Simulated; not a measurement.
Results at the PBE0-D4/def2-TZVP geometry: HOMO energy (PBE/def2-TZVPP) -5.29 eV; HOMO–LUMO gap (ωB97M-V/def2-TZVPP) 9.02 eV; ideal-gas entropy at 298 K and 1 bar (rigid rotor, harmonic PBE0-D4/def2-TZVP) 361 J/(mol·K).

Each molecule was computed in one conformer, which needn't be the lowest.

(1) Which molecule gave them?
A. `CN([SiH3])CN`
B. `CCB1C[Te]1`
C. `CSCCS`
D. `O[C]1([InH2])CC1`

## Answers

(1) B. The others give `O[C]1([InH2])CC1`: -5.60, 9.08, 361; `CN([SiH3])CN`: -5.20, 10.92, 357; `CSCCS`: -5.35, 11.07, 357.

Wall-clock times of runs on species here: PBE0-D4/def2-TZVP vibrational analysis (4 runs), 1.7 to 3.6 min each. They ran on 4 threads of various AMD EPYC, Arm Neoverse and Intel Xeon processors. Shared hosts; development build.
